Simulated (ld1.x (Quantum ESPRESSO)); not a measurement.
Configuration tests for francium (Fr) (TM)

```
Element                 : francium (Fr)
Generator               : ld1.x (Quantum ESPRESSO) 7.5
Type                    : norm-conserving Troullier–Martins (Kleinman–Bylander form)
Functional              : PBE
Relativity              : scalar-relativistic
Frozen core             : [Xe] 4f14 5d10
Valence charge          : 9
Reference configuration : 6s2 6p6 7s1 7p0
Partial waves           : 6s (bound): rc 3.00 bohr; 6p (bound): rc 3.20 bohr; 6d channel at -0.05 Ry: rc 2.75 bohr
Local potential         : the d channel
Core correction         : none
```

Occupied shells without a wave of their own: 7s. They enter only through the test configuration that unscreens the potential.

Energies are relative to the spin-unpolarised reference configuration 6s2 6p6 7s1 7p0; without spin polarisation the order of configurations can differ from experiment.

Q: Give the all-electron excitation energy and the error of the potential for: 6s2 6p6 7s0 7p0; 6s2 6p6 7s0.5 7p0; 6s2 6p6 7s0 7p1; 6s1 6p6 7s1 7p0; 6s2 6p5 7s1 7p0.

A:

```json
{"valence configuration": "6s2 6p6 7s0 7p0", "charge": "+1", "ΔE all-electron (eV)": "4.036", "error AE − PS (meV)": "-488"}
{"valence configuration": "6s2 6p6 7s0.5 7p0", "charge": "+0.5", "ΔE all-electron (eV)": "1.534", "error AE − PS (meV)": "-193"}
{"valence configuration": "6s2 6p6 7s0 7p1", "charge": "0", "ΔE all-electron (eV)": "1.607", "error AE − PS (meV)": "-337"}
{"valence configuration": "6s1 6p6 7s1 7p0", "charge": "+1", "ΔE all-electron (eV)": "33.308", "error AE − PS (meV)": "+4.1"}
{"valence configuration": "6s2 6p5 7s1 7p0", "charge": "+1", "ΔE all-electron (eV)": "16.276", "error AE − PS (meV)": "+27"}
```

The 7s level has no wave, so the channel is fitted at the deeper level alone: the likely source of the large errors.

The potential misses its own reference levels by up to 0.3 eV.

Run time: the calculation behind this needed 5.1 s of wall time on one thread (processor not recorded).
